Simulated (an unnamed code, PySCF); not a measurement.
Gas-phase reaction R1 + R2 → P1, each structure at its B3LYP-D3(BJ)/def2-TZVP stationary point, reached from a drawn start (curvature not checked).
P1, C6H10 (SMILES C=C.C=CC=C) (charge 0, multiplicity 1):
```xyz
16

C     -1.364     0.456    -1.108
C     -0.650     1.497    -0.682
C      0.810     1.544    -0.582
C      1.663     0.911    -1.386
C     -0.827    -1.676     1.869
C      0.423    -1.754     1.436
H     -0.896    -0.479    -1.391
H     -2.443     0.502    -1.168
H     -1.174     2.389    -0.351
H      1.210     2.171     0.210
H      1.320     0.316    -2.224
H      2.733     0.979    -1.237
H     -1.235    -2.398     2.567
H     -1.488    -0.884     1.540
H      1.089    -2.545     1.763
H      0.829    -1.029     0.742
```
R1: C4H6 (SMILES C=CC=C), charge 0, multiplicity 1.
R2: C2H4 (SMILES C=C), charge 0, multiplicity 1.

P less R. P1 is a van der Waals complex of ethylene with gauche butadiene, while R1 is s-trans butadiene, so the energy includes the change of conformer as well as the binding. No zero-point or thermal terms. One arrangement of each flexible species, with no search for the lowest. No counterpoise correction.

Cores are frozen in the correlated methods. CBS: X⁻³ extrapolation of the correlation energy, Hartree–Fock from the larger set.

Programs: unnamed code (Gaussian orbitals); PySCF for the D3/D4 terms. All values are computed, each at the level named.

PBE/def2-TZVPPD gives 134.6 meV for the reaction energy.

Task: Where do these levels fall relative to PBE: PBE-D3(BJ)/def2-TZVPPD, r2SCAN/def2-TZVPPD, B3LYP/def2-TZVPPD, wB97M-V/def2-TZVPPD, B2PLYP/def2-TZVPPD, MP2/CBS(aug-cc-pVTZ, aug-cc-pVQZ), MP2/CBS(aug-cc-pVTZ, aug-cc-pVQZ) + ΔCCSD(T)/aug-cc-pVDZ.

Result (each level less PBE): PBE-D3(BJ)/def2-TZVPPD -78.5; r2SCAN/def2-TZVPPD -21.4; B3LYP/def2-TZVPPD 39.6; wB97M-V/def2-TZVPPD -98.4; B2PLYP/def2-TZVPPD -19.0; MP2/CBS(aug-cc-pVTZ, aug-cc-pVQZ) -96.7; MP2/CBS(aug-cc-pVTZ, aug-cc-pVQZ) + ΔCCSD(T)/aug-cc-pVDZ -90.0 meV. 1 of 7 lie above PBE; the widest gap is to wB97M-V/def2-TZVPPD.

The unnamed code is a first-principles code.
